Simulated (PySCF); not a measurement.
# Worked example for `C[As](C)P1CC=CC1` (C6H12AsP): ionisation energy to the radical cation

Level of theory: CAM-B3LYP-D3(BJ)/ma-def2-SVP single points in PySCF, grid level 2; every species was optimised with GFN2-xTB. The prefix ma- adds one diffuse s and one diffuse p function on all atoms but H. Zero-point energies come from unscaled GFN2-xTB harmonic frequencies.

```
         state       structure        E / Eh
        parent          parent  -2812.530676
radical cation          parent  -2812.240340
radical cation  radical cation  -2812.255640
        parent  radical cation  -2812.526337
```

Zero-point energy of the radical cation less that of the parent: -0.046 eV. 1 Eh = 27.2114 eV.

Task: Work out the vertical and adiabatic ionisation energy.

Result: Vertical: (-2812.240340) − (-2812.530676) = 0.290336 Eh = 7.90 eV. Adiabatic: 0.275036 Eh = 7.484 eV, and 7.44 eV with zero-point energy.

Known limits: ma-def2-SVP is a small basis, whose errors can reach tens of kJ/mol; spin-orbit coupling is left out of the energies, which matters for open shells on the heavier atoms; atoms from Ga to Kr are treated without relativity.

---

## Worked example for 1-propanethiol: ionisation energy to the radical cation

Structure: `CCCS` (C3H8S).

Computed at B3LYP-D3(BJ)/ma-def2-TZVP // PBE0-D3(BJ)/ma-def2-SVP with PySCF (density fitting, grid level 2). Zero-point energies come from unscaled PBE0-D3(BJ)/ma-def2-SVP harmonic frequencies.

```tsv
state	structure	E / Eh
parent	parent	-517.424059
radical cation	parent	-517.089006
radical cation	radical cation	-517.091795
parent	radical cation	-517.420431
```

Zero-point energy of the radical cation less that of the parent: -0.038 eV. 1 Eh = 27.2114 eV.

Q: Work out the vertical and adiabatic ionisation energy.

A: Vertical: (-517.089006) − (-517.424059) = 0.335053 Eh = 9.12 eV. Adiabatic: 0.332264 Eh = 9.041 eV, and 9.00 eV with zero-point energy.

Q: And the inner reorganisation energy of self-exchange?

A: The radical cation relaxes by 75.9 meV and the parent by 98.7 meV, so λ = 175 meV.

---

## Worked example for `C=Nc1ncno1` (C3H3N3O): electron affinity to the radical anion

These are calculated values, PBE0-D3(BJ)/ma-def2-TZVP in PySCF (grid level 2) at geometries from PBE0-D3(BJ)/def2-SVP. Zero-point energies come from unscaled GFN2-xTB harmonic frequencies. These were taken at the GFN2-xTB minima.

```tsv
state	structure	E / Eh
parent	parent	-355.272729
radical anion	parent	-355.295516
radical anion	radical anion	-355.306632
parent	radical anion	-355.259860
```

Zero-point energy of the radical anion less that of the parent: -0.077 eV. 1 Eh = 27.2114 eV.

**Question.** Work out the vertical and adiabatic electron affinity.

**Answer.** Vertical: (-355.272729) − (-355.295516) = 0.022787 Eh = 0.62 eV. Adiabatic: 0.033903 Eh = 0.922 eV, and 1.00 eV with zero-point energy.

**Question.** And the inner reorganisation energy of self-exchange?

**Answer.** The radical anion relaxes by 302.5 meV and the parent by 350.2 meV, so λ = 653 meV.

Note: structures of the anions come from def2-SVP, which lacks diffuse functions.

Run times: 15 timed runs behind this (inputs of 10 to 20 atoms) needed 5.9 s to 19 min of wall time each (median 26 s), on one thread of various Arm Neoverse and Intel Xeon processors. The hosts were shared, so the times are rough.
